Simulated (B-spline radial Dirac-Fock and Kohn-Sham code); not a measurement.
EELS cross sections of the Pa N1 edge

System: the Pa atom, configuration [Rn] 5f2 6d1 7s2. The computed values come from a B-spline atomic structure program: the first Born approximation with generalised oscillator strengths from a Dirac-Hartree-Slater potential (longitudinal and transverse terms; continuum final states only, so no white lines or fine structure). The edge is taken at 1387.0 eV (tabulated value).

Generalised oscillator strength df/dE of the whole subshell in 10⁻³ per eV, against momentum transfer:

```
q (1/a₀)  6 eV above  50 eV above  150 eV above  200 eV above
  0.0400       0.267        0.255         0.239         0.231
  0.0527       0.267        0.255         0.239         0.231
  0.0695       0.267        0.255         0.239         0.231
  0.0916       0.267        0.255         0.239         0.231
   0.121       0.267        0.255         0.239         0.231
   0.159       0.267        0.255         0.239         0.231
   0.210       0.267        0.255         0.239         0.231
   0.277       0.267        0.255         0.239         0.231
   0.365       0.267        0.256         0.240         0.231
   0.481       0.267        0.256         0.240         0.232
   0.634       0.268        0.257         0.241         0.233
   0.836       0.269        0.258         0.242         0.234
    1.10       0.270        0.260         0.244         0.237
    1.45       0.272        0.264         0.248         0.241
    1.91       0.275        0.270         0.256         0.248
    2.52       0.279        0.279         0.268         0.262
    3.33       0.283        0.293         0.292         0.287
    4.39       0.289        0.311         0.333         0.333
    5.78       0.305        0.328         0.397         0.409
    7.62       0.341        0.347         0.462         0.492
    10.0       0.326        0.336         0.438         0.476
    13.2       0.166        0.203         0.248         0.270
    17.5      0.0264       0.0429        0.0514        0.0563
    23.0    0.000690     0.000888       0.00111       0.00125
    30.3     0.00129      0.00187       0.00194       0.00199
    40.0    0.000279     0.000391      0.000423      0.000443
```

As q goes to zero the values tend to the optical oscillator strength. At 200 eV above the edge the largest value on this grid is at q = 7.62 per a₀; a free electron at rest would take up the loss of 1587 eV at q = 10.8 per a₀, where the Bethe ridge forms once the loss is well above the edge energy.
